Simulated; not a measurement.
The zinc ion Zn26+, 4 electrons, occupied as [He] 2s2.

Calculated with a radial shooting solver on a logarithmic mesh with Libxc functionals: Dirac Kohn-Sham, LDA (Slater exchange, Perdew-Wang correlation), spin-unpolarised, spherical densities, point nucleus.

Energy parts (eV):
part                      energy
total                 -29653.165
kinetic                30400.405
electron-nucleus      -61383.469
Hartree                 1924.774
exchange-correlation    -594.875

Orbitals (lengths in bohr, moments of r in powers of bohr):
orbital  occ.  eigenvalue (eV)     <r^2>
1s1/2       2        -11343.54  0.003366
2s1/2       2        -2618.213   0.05027
2p1/2       0        -2553.208   0.03711
2p3/2       0        -2522.633   0.03819
3s1/2       0        -1112.559    0.2612
3d3/2       0        -1066.828    0.1701
3d5/2       0        -1064.306    0.1712

The highest occupied level is 2s1/2 at -2618.2 eV. For comparison, the ionisation energy in NIST's Atomic Spectra Database is 2670 eV (semi-empirical). In exact Kohn-Sham theory the highest level is minus the ionisation energy, but local and semilocal functionals leave it too shallow, through self-interaction and a potential that decays too fast; potentials with the right tail come closer.

Timing: the run behind this took 0.03 s on one thread (processor not recorded).
